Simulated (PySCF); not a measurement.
**Mayer bond orders and bond lengths**

C₇H₈N₂Si.
SMILES with atom numbers: `[CH2:1]=[C:2]1[CH2:3][C@@:4]([C:5]#[N:6])([CH2:7][C:8]#[N:9])[SiH2:10]1` (hydrogens: H11, H12 on C1; H13, H14 on C3; H15, H16 on C7; H17, H18 on Si10)

Structure used (GFN2-xTB), in Å, numbered top down from 1:
```
atom  x, y, z in Å
C1     2.630    0.883   -0.298
C2     1.467    0.258   -0.219
C3     0.526    0.196    0.964
C4    -0.629   -0.613    0.318
C5    -0.844   -1.864    0.967
N6    -1.000   -2.884    1.466
C7    -1.960    0.152    0.248
C8    -1.794    1.414   -0.424
N9    -1.640    2.416   -0.951
Si10   0.371   -0.774   -1.359
H11    3.037    1.438    0.534
H12    3.221    0.869   -1.198
H13    0.970   -0.318    1.819
H14    0.205    1.186    1.293
H15   -2.344    0.345    1.257
H16   -2.707   -0.438   -0.293
H17   -0.302   -0.121   -2.477
H18    0.786   -2.140   -1.660
```

Bond orders from the PBE0/pcSseg-1 density (PySCF). Geometry: GFN2-xTB, one conformer, isolated molecule.

Task: How far do the computed orders between heavy atoms stray from the drawn ones?

Result: The largest departure is 0.243, at C4–Si10 (drawn single, 0.757). Drawn single, order below 0.88: C4–Si10 (0.757) and Si10–C2 (0.876).

Task: Set the Mayer orders of the bonds beside their lengths.

Result: 
```
    bond  drawn as  length (Å)  Mayer order
   C1–C2    double       1.322        2.011
   C2–C3    single       1.513        0.978
   C3–C4    single       1.551        0.946
   C4–C5    single       1.425        1.006
   C5–N6    triple       1.146        3.060
   C4–C7    single       1.537        1.001
   C7–C8    single       1.439        1.022
   C8–N9    triple       1.143        3.027
 C4–Si10    single       1.960        0.757
 Si10–C2    single       1.888        0.876
  C1–H11    single       1.080        0.941
  C1–H12    single       1.077        0.948
  C3–H13    single       1.092        0.936
  C3–H14    single       1.091        0.935
  C7–H15    single       1.097        0.913
  C7–H16    single       1.095        0.914
Si10–H17    single       1.459        0.942
Si10–H18    single       1.459        0.942
```

Bonds between the same two heavy elements. C–C: lowest C3–C4 (0.946, 1.551 Å), highest C1–C2 (2.011, 1.322 Å); in 1 of the 15 pairs the longer bond (by over 0.003 Å) has the higher order (by 0.02 or more). C–N: lowest C8–N9 (3.027, 1.143 Å), highest C5–N6 (3.060, 1.146 Å). C–Si: lowest C4–Si10 (0.757, 1.960 Å), highest Si10–C2 (0.876, 1.888 Å).

Task: Sum the orders of all bonds at each heavy atom with more than one neighbour and set the sums beside the valence in the SMILES.

Result: C1 3.900 (drawn 4), C2 3.865 (drawn 4), C3 3.795 (drawn 4), C4 3.710 (drawn 4), C5 4.066 (drawn 4), C7 3.850 (drawn 4), C8 4.049 (drawn 4), Si10 3.517 (drawn 4). Orders between atoms that aren't bonded are not in these sums.

Mayer orders depend on the basis set.

Cost: the PBE0/pcSseg-1 NMR shielding run behind this (18 atoms in its input) needed 1.7 min of wall time on one thread of Arm Neoverse N1, with a peak memory of 0.92 GiB. The host was shared with other jobs, which can slow a run.
